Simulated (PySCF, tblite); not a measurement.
Isomers of C8H8ClP, one GFN2-xTB conformer each. Single-point energies are computed at PBE0/pcSseg-1 (PySCF, gas phase, no added dispersion term), electronic only.

Question: Rank them by PBE0/pcSseg-1 energy, lowest first (kJ/mol).
A. `[Cl:1][c:2]1[cH:3][c:4]([CH:5]2[CH2:6][CH2:7]2)[cH:8][cH:9][p:10]1` with C3–C4–C5–C6 -35°
B. `[Cl:1][c:2]1[p:3][cH:4][cH:5][cH:6][c:7]1[CH:8]1[CH2:9][CH2:10]1` with C6–C7–C8–C9 -108°

Answer: A (0.0), B (6.9).

Neighbours about 10 kJ/mol apart or less (Clc1cc(C2CC2)ccp1 and Clc1pcccc1C1CC1) can change places with a better method, another conformer or zero-point energy. GFN2-xTB itself gives, in the same order: 0.0, 6.8. Both levels put the same isomer lowest.

Q: Which frontier levels, dipoles and rotational constants go with these structures?

A: 
| SMILES | HOMO (eV, PBE0/pcSseg-1) | LUMO (eV) | dipole (D) | A, B, C (MHz) |
| --- | --- | --- | --- | --- |
| Clc1cc(C2CC2)ccp1 | -6.79 | -1.66 | 3.57 | 1539, 692.8, 496.3 |
| Clc1pcccc1C1CC1 | -7.09 | -1.71 | 2.68 | 1431, 916.9, 582.5 |

Q: What happens when harmonic zero-point energies from GFN2-xTB frequencies are added?

A: 
```tsv
SMILES	ZPE (kJ/mol)	electronic (kJ/mol)	with ZPE (kJ/mol)
Clc1cc(C2CC2)ccp1	351.9	0.0	0.0
Clc1pcccc1C1CC1	351.3	6.9	6.4
```

The zero-point energies span 0.6 kJ/mol. The order is unchanged.

Q: As an exercise, what shares would exp(−E/RT) give at 298.15 K from these electronic energies alone (no entropy, no degeneracies)?

A: RT = 2.479 kJ/mol: Clc1cc(C2CC2)ccp1 94.3 %, Clc1pcccc1C1CC1 5.7 %.

Wall time of the runs with 18 atoms in the input, where recorded: PBE0/pcSseg-1 NMR shielding in PySCF (2 runs), 32 to 44 s each. They ran on one thread of Intel Xeon 6975P-C (where recorded). Each time covers all that its run computed. Some hosts were shared, so the times are rough.
